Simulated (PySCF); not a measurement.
Structure with atom numbers: `[N:1]#[C:2][Si@@H:3]1[CH2:4][C@@H:5]([F:6])[O:7][CH2:8][C@H:9]1[F:10]`. Hydrogens are named by the atom that carries them. Ha(C4), Ha(C8) are cis to C2 on the ring; Hb(C4), Hb(C8) are trans to C2 on the ring.

- coordinates at the PBE0-D3(BJ)/def2-SVP level
- KT2/pcSseg-1 with gauge-including orbitals
- code: PySCF
- non-relativistic Hamiltonian, isolated molecule, one computed conformer

Problem. Predict the 2D correlation tables (HSQC, COSY, HMBC).

Solution. 

HSQC (one-bond C–H):
```
           δH          δC
 5.93 (H(C5))  108.4 (C5)
 4.71 (H(C9))   81.3 (C9)
4.23 (Hb(C8))   61.9 (C8)
4.07 (Ha(C8))   61.9 (C8)
1.60 (Hb(C4))   20.7 (C4)
1.15 (Ha(C4))   20.7 (C4)
```

COSY cross peaks (H two or three bonds apart, from the bond graph; peaks can be absent where the dihedral angle is near 90°):
```
           δH             δH
 5.93 (H(C5))  1.60 (Hb(C4))
 5.93 (H(C5))  1.15 (Ha(C4))
 4.71 (H(C9))  4.59 (H(Si3))
 4.71 (H(C9))  4.23 (Hb(C8))
 4.71 (H(C9))  4.07 (Ha(C8))
4.59 (H(Si3))  1.60 (Hb(C4))
4.59 (H(Si3))  1.15 (Ha(C4))
4.23 (Hb(C8))  4.07 (Ha(C8))
1.60 (Hb(C4))  1.15 (Ha(C4))
```

HMBC (two and three bonds, from the bond graph):
```
           δH                                                       δC
 5.93 (H(C5))                                     61.9 (C8), 20.7 (C4)
 4.71 (H(C9))                         110.2 (C2), 61.9 (C8), 20.7 (C4)
4.59 (H(Si3))  110.2 (C2), 108.4 (C5), 81.3 (C9), 61.9 (C8), 20.7 (C4)
4.23 (Hb(C8))                                    108.4 (C5), 81.3 (C9)
4.07 (Ha(C8))                                    108.4 (C5), 81.3 (C9)
1.60 (Hb(C4))                        110.2 (C2), 108.4 (C5), 81.3 (C9)
1.15 (Ha(C4))                        110.2 (C2), 108.4 (C5), 81.3 (C9)
```

Referencing at the same level of theory: 1H and 13C vs TMS.

Shifts are as computed. Against solution values, carbons near 30 ppm lie about +2 ppm off and those near 130 ppm about -5 ppm. Of 1211 compounds with measured shifts, 218 miss one by over three times the rms of a fit or turn the order of signals round; such compounds aren't used in these exercises.

The KT2/pcSseg-1 NMR shielding run behind this (17 atoms in its input) took 36 s of wall time on one thread of Intel Xeon 6975P-C, with a peak memory of 0.79 GiB. The host was shared, so the time is rough.
